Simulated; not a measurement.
Ra XXXIX, 50 electrons, occupied as [Kr] 4d10 4f4. Method: Dirac Kohn-Sham, PBE, spin-unpolarised, spherical densities, finite nucleus; open shells fill j = l - 1/2 first; Fermi nuclear charge, rms radius 5.7211 fm; computed with a radial shooting solver on a logarithmic mesh with Libxc functionals.

X-ray form factor f0, the Fourier transform of the density (f0(0) = 50):

sin(theta)/lambda (1/angstrom)  f0 (electrons)
0.05                                    49.936
0.1                                     49.746
0.15                                    49.431
0.2                                     48.996
0.25                                    48.444
0.3                                     47.783
0.4                                     46.163
0.5                                     44.204
0.6                                     41.987
0.8                                     37.113
1                                       32.179
1.25                                    26.654
1.5                                     22.285
2                                       16.884

Cost: the calculation behind this took 0.17 s (wall time) on one thread (processor not recorded).
